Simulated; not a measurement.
Results of a calculation; reference values are marked as such.
All-electron atom: Db0.75+ in [Rn] 5f14 7s2 6d(up 1.75, down 0.5) (fractional occupations, a model configuration).

Code: a radial shooting solver on a logarithmic mesh with Libxc functionals. Model: scalar-relativistic Kohn-Sham, PBE, spin-polarised, spherical densities, finite nucleus; Fermi nuclear charge, rms radius 5.96 fm (estimated from 0.836 A^(1/3) + 0.57 fm).

Energy parts (eV):
| part | energy |
|---|---|
| total | -1073436.87 |
| kinetic | 1351045.29 |
| electron-nucleus | -2797920.69 |
| Hartree | 389850.30 |
| exchange-correlation | -16411.78 |

Orbitals (lengths in bohr, moments of r in powers of bohr; <r^-3> diverges for s and p1/2):
1s down: occ. 1; eigenvalue (eV) -161635.0; <r^4> 9.317e-08; <1/r> 159.7; <r^2> 0.0001756
1s up: occ. 1; eigenvalue (eV) -161635.0; <r^4> 9.317e-08; <1/r> 159.7; <r^2> 0.0001756
2s up: occ. 1; eigenvalue (eV) -31905.54; <r^4> 0.00001185; <1/r> 37.73; <r^2> 0.002575
2s down: occ. 1; eigenvalue (eV) -31905.52; <r^4> 0.00001185; <1/r> 37.73; <r^2> 0.002575
2p up: occ. 3; eigenvalue (eV) -25009.22; <r^4> 0.00001275; <r^-3> 85360; <1/r> 28.72; <r^2> 0.002515
2p down: occ. 3; eigenvalue (eV) -25009.20; <r^4> 0.00001275; <r^-3> 85360; <1/r> 28.72; <r^2> 0.002515
3s up: occ. 1; eigenvalue (eV) -8390.782; <r^4> 0.0004179; <1/r> 13.66; <r^2> 0.01660
3s down: occ. 1; eigenvalue (eV) -8390.777; <r^4> 0.0004179; <1/r> 13.66; <r^2> 0.01660
3p up: occ. 3; eigenvalue (eV) -6530.420; <r^4> 0.0005656; <r^-3> 21840; <1/r> 11.20; <r^2> 0.01901
3p down: occ. 3; eigenvalue (eV) -6530.416; <r^4> 0.0005656; <r^-3> 21840; <1/r> 11.20; <r^2> 0.01901
3d up: occ. 5; eigenvalue (eV) -5239.849; <r^4> 0.0004478; <r^-3> 2102; <1/r> 10.19; <r^2> 0.01607
3d down: occ. 5; eigenvalue (eV) -5239.836; <r^4> 0.0004478; <r^-3> 2102; <1/r> 10.19; <r^2> 0.01607
4s up: occ. 1; eigenvalue (eV) -2305.292; <r^4> 0.007942; <1/r> 5.990; <r^2> 0.07467
4s down: occ. 1; eigenvalue (eV) -2305.276; <r^4> 0.007942; <1/r> 5.990; <r^2> 0.07467
4p up: occ. 3; eigenvalue (eV) -1701.313; <r^4> 0.01204; <r^-3> 6148; <1/r> 5.039; <r^2> 0.09123
4p down: occ. 3; eigenvalue (eV) -1701.299; <r^4> 0.01204; <r^-3> 6148; <1/r> 5.039; <r^2> 0.09123
4d up: occ. 5; eigenvalue (eV) -1209.403; <r^4> 0.01469; <r^-3> 552.6; <1/r> 4.531; <r^2> 0.09841
4d down: occ. 5; eigenvalue (eV) -1209.385; <r^4> 0.01469; <r^-3> 552.6; <1/r> 4.531; <r^2> 0.09841
4f up: occ. 7; eigenvalue (eV) -728.3976; <r^4> 0.01413; <r^-3> 128.8; <1/r> 4.187; <r^2> 0.09104
4f down: occ. 7; eigenvalue (eV) -728.3817; <r^4> 0.01413; <r^-3> 128.8; <1/r> 4.187; <r^2> 0.09104
5s up: occ. 1; eigenvalue (eV) -557.1148; <r^4> 0.1227; <1/r> 2.803; <r^2> 0.2971
5s down: occ. 1; eigenvalue (eV) -557.0753; <r^4> 0.1228; <1/r> 2.803; <r^2> 0.2971
5p up: occ. 3; eigenvalue (eV) -360.4280; <r^4> 0.2152; <r^-3> 1656; <1/r> 2.345; <r^2> 0.3899
5p down: occ. 3; eigenvalue (eV) -360.3965; <r^4> 0.2152; <r^-3> 1656; <1/r> 2.345; <r^2> 0.3899
5d up: occ. 5; eigenvalue (eV) -187.6428; <r^4> 0.3972; <r^-3> 127.3; <1/r> 1.982; <r^2> 0.5164
5d down: occ. 5; eigenvalue (eV) -187.6134; <r^4> 0.3968; <r^-3> 127.3; <1/r> 1.982; <r^2> 0.5162
6s up: occ. 1; eigenvalue (eV) -90.2883; <r^4> 2.715; <1/r> 1.207; <r^2> 1.378
6s down: occ. 1; eigenvalue (eV) -90.0487; <r^4> 2.691; <1/r> 1.209; <r^2> 1.372
6p up: occ. 3; eigenvalue (eV) -43.4500; <r^4> 7.554; <r^-3> 265.1; <1/r> 0.9191; <r^2> 2.243
6p down: occ. 3; eigenvalue (eV) -42.9472; <r^4> 7.454; <r^-3> 268.0; <1/r> 0.9228; <r^2> 2.228
5f up: occ. 7; eigenvalue (eV) -29.9369; <r^4> 1.808; <r^-3> 17.99; <1/r> 1.464; <r^2> 0.9671
5f down: occ. 7; eigenvalue (eV) -29.8108; <r^4> 1.770; <r^-3> 18.07; <1/r> 1.467; <r^2> 0.9598
7s up: occ. 1; eigenvalue (eV) -11.7843; <r^4> 141.7; <1/r> 0.4273; <r^2> 9.691
7s down: occ. 1; eigenvalue (eV) -11.1464; <r^4> 151.2; <1/r> 0.4215; <r^2> 9.967
6d up: occ. 1.75; eigenvalue (eV) -8.8764; <r^4> 75.15; <r^-3> 8.381; <1/r> 0.5503; <r^2> 6.398
6d down: occ. 0.5; eigenvalue (eV) -8.1635; <r^4> 81.59; <r^-3> 8.332; <1/r> 0.5469; <r^2> 6.586

The highest occupied level is 6d down at -8.164 eV. The density falls to 0.001 e/bohr^3 at r = 4.60 bohr. The electron density at the nucleus is 2.137e+07 e/bohr^3 (large components only). Spin moment in Bohr magnetons: 1.25. The spin density at the nucleus is -2.97 e/bohr^3 (1s 0.02, 2s -1.30, 3s 0.53, 4s 0.70, 5s 0.47, 6s -29.44, 7s 26.04).

Run time: the calculation behind this took 0.35 s on one thread (processor not recorded).
